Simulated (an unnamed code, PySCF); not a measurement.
CH₈GeOSi, SMILES CO[SiH2][GeH3]. Atoms are numbered in the order given.

```xyz
12

Si    -0.3938    -1.0946     0.2224
Ge     1.3109     0.5632    -0.0119
O     -1.7642    -0.6868    -0.6357
C     -2.5221     0.4661    -0.4013
H      0.0694    -2.3964    -0.3324
H     -0.7105    -1.2575     1.6799
H      0.8597     1.9235     0.5569
H      2.5781     0.1309     0.7522
H      1.6845     0.7688    -1.4922
H     -2.9206     0.5003     0.6299
H     -3.3760     0.4742    -1.0954
H     -1.9389     1.3910    -0.5702
```

The structure is a stationary point at PBE0-D3(BJ)/def2-SVP. This is a generated structure with no PubChem entry under its InChIKey; it may be hypothetical. Other conformers were not sampled.

Two levels are set side by side: PBE-D3(BJ)/def2-SVP (unnamed code) and PBE0-D3(BJ)/def2-SVP (unnamed code). Each level has its own optimised geometry; the coordinates shown are those of the second. Frequencies come from the Hessian of PySCF at each geometry. Differences are taken from unrounded values.

```json
[
 {"quantity": "mean bond length (Å)", "PBE0-D3(BJ)": "1.489"},
 {"quantity": "bond Si1–Ge2 (Å)", "PBE0-D3(BJ)": "2.389"},
 {"quantity": "bond Si1–O3 (Å)", "PBE0-D3(BJ)": "1.667"},
 {"quantity": "bond O3–C4 (Å)", "PBE0-D3(BJ)": "1.399"},
 {"quantity": "bond Si1–H5 (Å)", "PBE0-D3(BJ)": "1.489"},
 {"quantity": "bond Si1–H6 (Å)", "PBE0-D3(BJ)": "1.500"},
 {"quantity": "bond Ge2–H7 (Å)", "PBE0-D3(BJ)": "1.542"},
 {"quantity": "bond Ge2–H8 (Å)", "PBE0-D3(BJ)": "1.542"},
 {"quantity": "bond Ge2–H9 (Å)", "PBE0-D3(BJ)": "1.540"},
 {"quantity": "bond C4–H10 (Å)", "PBE0-D3(BJ)": "1.106"},
 {"quantity": "bond C4–H11 (Å)", "PBE0-D3(BJ)": "1.100"},
 {"quantity": "bond C4–H12 (Å)", "PBE0-D3(BJ)": "1.106"},
 {"quantity": "highest harmonic wavenumber (cm⁻¹)", "PBE0-D3(BJ)": "3141"},
 {"quantity": "mean harmonic wavenumber (cm⁻¹)", "PBE0-D3(BJ)": "1213"},
 {"quantity": "zero-point energy (kcal/mol)", "PBE0-D3(BJ)": "52.00"}
]
```

### Question
What does PBE-D3(BJ) give, and how far is it from PBE0-D3(BJ)? (An estimate is asked for; the answer gives what the named calculation found.)

### Answer

```csv
quantity,PBE-D3(BJ),PBE-D3(BJ) minus PBE0-D3(BJ)
mean bond length (Å),1.501,0.012
bond Si1–Ge2 (Å),2.402,0.013
bond Si1–O3 (Å),1.685,0.017
bond O3–C4 (Å),1.414,0.014
bond Si1–H5 (Å),1.500,0.011
bond Si1–H6 (Å),1.512,0.012
bond Ge2–H7 (Å),1.554,0.012
bond Ge2–H8 (Å),1.554,0.012
bond Ge2–H9 (Å),1.552,0.012
bond C4–H10 (Å),1.115,0.009
bond C4–H11 (Å),1.109,0.009
bond C4–H12 (Å),1.116,0.009
highest harmonic wavenumber (cm⁻¹),3041,-99
mean harmonic wavenumber (cm⁻¹),1169,-43
zero-point energy (kcal/mol),50.15,-1.85
```

GGA bonds tend to be longer and softer than those of functionals with exact exchange. Differences between two approximate levels are no errors against the true value.
